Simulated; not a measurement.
trans-Cu(MeOH)2(tfac)2 (C₁₂H₁₆CuF₆O₆). The state is a doublet with charge 0. Geometry r2SCAN-D4/def2-SVP, basis def2-TZVP.

Cartesian coordinates in Å:
```
C -2.745 0.038 -1.230
C 2.848 -1.704 0.634
C -0.475 1.423 2.694
C -0.963 1.252 4.108
C -0.299 2.729 2.175
C 0.191 2.973 0.892
C 0.330 4.426 0.418
C 0.669 -0.966 -2.476
C 1.155 -0.792 -3.892
C 0.210 -2.241 -2.052
C -0.268 -2.474 -0.762
C -0.736 -3.889 -0.393
Cu 0.190 0.221 0.140
F -0.014 5.324 1.354
F -0.467 4.626 -0.647
F 1.586 4.685 0.043
F -0.670 -4.753 -1.417
F -2.004 -3.860 0.038
F 0.025 -4.376 0.601
O -1.920 0.969 -0.553
O 2.179 -0.550 1.108
O -0.252 0.353 2.056
O 0.538 2.147 0.001
O 0.696 0.069 -1.752
O -0.369 -1.669 0.206
H -1.591 1.625 -1.185
H -3.691 0.498 -1.570
H -2.983 -0.763 -0.515
H -2.237 -0.421 -2.098
H 1.693 -0.776 1.916
H 3.709 -1.971 1.275
H 3.229 -1.472 -0.371
H 2.177 -2.579 0.561
H -1.098 2.207 4.631
H -0.251 0.623 4.665
H -1.919 0.705 4.089
H -0.541 3.582 2.809
H 1.172 -1.734 -4.456
H 2.163 -0.347 -3.874
H 0.503 -0.069 -4.409
H 0.229 -3.069 -2.759
```

```json
{"run": "A", "HOMO (eV)": "-5.09", "LUMO (eV)": "-4.03"}
{"run": "B", "HOMO (eV)": "-5.42", "LUMO (eV)": "-3.82"}
{"run": "C", "HOMO (eV)": "-6.94", "LUMO (eV)": "-2.39"}
{"run": "D", "HOMO (eV)": "-5.00", "LUMO (eV)": "-3.91"}
```

Single mean-field runs in def2-TZVP are fitted with def2-universal-jkfit.

HOMO and LUMO are taken over both spins.

Q: The runs used PBE, PBE0, r2SCAN, revPBE. Estimate which is which.

A: A PBE (0 % exact exchange); B r2SCAN (0 % exact exchange); C PBE0 (25 % exact exchange); D revPBE (0 % exact exchange). Exact exchange lowers occupied and raises empty levels; among semilocal functionals meta-GGAs tend to open the gap a little, and such runs are hard to tell apart. The gap grows from 1.06 eV (PBE) to 4.55 eV (PBE0).

Run times: 4 timed runs behind this (inputs of 41 atoms) took 13 to 17 s of wall time each, on one NVIDIA H100 GPU, with 2 threads of AMD EPYC 7R13. Among them: r2SCAN-D4/def2-TZVP single point, 17 s. Launch command: `dft run in.yaml --threads 2 --pin off --events-out ev --progress --plain --max-ram 32768MiB --backend cuda --devices 0, --max-vram 18GiB`. The hosts and some GPUs were shared with other jobs. The program was a development build.
